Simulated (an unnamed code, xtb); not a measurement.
Pulling on the B1–H2 bond in BH2I (SMILES BI) (multiplicity 1 held, fragments rigid). Energies count from the point at 1.183 Å.
Geometry at that point (charge 0, multiplicity 1):
| atom | x (Å) | y (Å) | z (Å) |
|---|---|---|---|
| B | -1.0069 | -1.5282 | 0.2633 |
| H | -0.6251 | -2.3051 | 1.0692 |
| H | -1.9865 | -1.6589 | -0.3861 |
| I | 0.1443 | 0.2190 | -0.0377 |

R- and RO- levels are restricted; in cc, def2 and unpolarised 6-31G sets they are followed outwards from rest. U- levels take the lowest unrestricted solution at each point, which mixes spins at long bonds. Active spaces are followed from a long bond inwards. Levels need not reach the same state.

Frozen-core correlation. Filled d and f shells under p-block atoms count as core.

Codes used: unnamed code; xtb for the GFN methods. Each number belongs to the level named beside it. In def2 rows elements past Kr take small-core potentials, without spin–orbit coupling. The GFN methods have no spin term and hold the electronic entropy of 300 K.

| level | energy at R = 3.784 Å (kJ/mol) |
|---|---|
| GFN2-xTB | 528.2 |
| R-SCS-MP2/def2-SVP | 557.4 |
| U-CCSD/def2-SVP | 439.9 |
| U-CCSD(T)/def2-SVP | 439.8 |
| R-CCSDT(Q)/def2-SVP | 436.5 |
| CASSCF(2,2)/def2-SVP | [?] |
| SC-NEVPT2 on CASSCF(2,2)/def2-SVP | 427.4 |
| FIC-MRCISD on CASSCF(2,2)/def2-SVP | 435.8 |
| FIC-MRCISD+Q on CASSCF(2,2)/def2-SVP | 438.2 |

### Question
Complete the blanks.

### Answer

- CASSCF(2,2)/def2-SVP, energy at R = 3.784 Å (kJ/mol): 402.7

Doubts at one or more of the structures used: a restricted determinant that unrestricted orbitals would lower (R-SCS-MP2/def2-SVP, R-CCSDT(Q)/def2-SVP); a spin-contaminated determinant (U-CCSD/def2-SVP, U-CCSD(T)/def2-SVP); other coupled-cluster roots lie near (R-CCSDT(Q)/def2-SVP); T1 above 0.05 (R-CCSDT(Q)/def2-SVP).
